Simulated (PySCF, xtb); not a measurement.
# Isomers of C7H8OSi in order of energy

7 gas-phase structures of C7H8OSi, from a drawn sample of its isomers (lower ones may exist). Each was relaxed with GFN2-xTB; where two conformers were screened, the lower at r2SCAN-D4/def2-SVP is listed:

A. `Cc1ccc([SiH]=O)cc1`, a singlet
B. `O[Si@@H]1CC2=CC=CC=C21`, a singlet
C. `Cc1cccc([SiH]=O)c1`, a singlet
D. `C1=C[C@H]2C=C[Si@H](C=C2)O1`, a singlet
E. `O=[SiH]Cc1ccccc1`, a singlet
F. `c1ccc2c(c1)CO[SiH2]2`, a singlet
G. `Cc1ccccc1[SiH]=O`, a singlet

Estimate their order in r2SCAN-D4/def2-SVP energy at these geometries, lowest first.

Calculated order at r2SCAN-D4/def2-SVP: F (0.0), B (2.3), A (14.3), G (14.3), C (14.8), E (18.9), D (40.1) kcal/mol. Less than 1 kcal/mol parts A and G; G and C, so the order within those pairs means little. PBE0-D4/def2-TZVP after further relaxation puts B lowest instead.

Energies above the lowest of each column, in kcal/mol; the last columns are at PBE0-D3(BJ)/def2-SVP geometries and were run for some of them only (a dash: not run or not comparable):

```tsv
structure	GFN2-xTB	HF/STO-3G	r2SCAN-D4/def2-SVP	PBE0-D3(BJ)/def2-SVP	PBE0-D4/def2-TZVP
F	4.3	0.0	0.0	0.0	1.5
B	27.1	23.6	2.3	1.2	0.0
A	0.0	65.2	14.3	18.1	–
G	0.5	66.5	14.3	–	–
C	0.1	65.3	14.8	–	–
E	1.9	69.3	18.9	–	–
D	53.6	43.0	40.1	38.1	39.1
```

PBE0-D4/def2-TZVP puts B lowest of those it was run on; GFN2-xTB picks A, HF/STO-3G picks F, r2SCAN-D4/def2-SVP picks F, PBE0-D3(BJ)/def2-SVP picks F. PBE0-D4/def2-TZVP orders those it was run on as B (0.0), F (1.5), D (39.1) kcal/mol. Flexible structures stand in one conformer each, not always the lowest. Frequencies (GFN2-xTB) were run for B, D, F alone.

Over these structures GFN2-xTB departs from r2SCAN-D4/def2-SVP by 14.3 kcal/mol on average once a common shift is removed. The r2SCAN-D4/def2-SVP energy: about 14 s on a shared host (PySCF 2.14.0).

Hardware for the timed runs behind this: 8 threads of Intel Xeon Platinum 8488C (Sapphire Rapids). The machines were shared with other jobs.
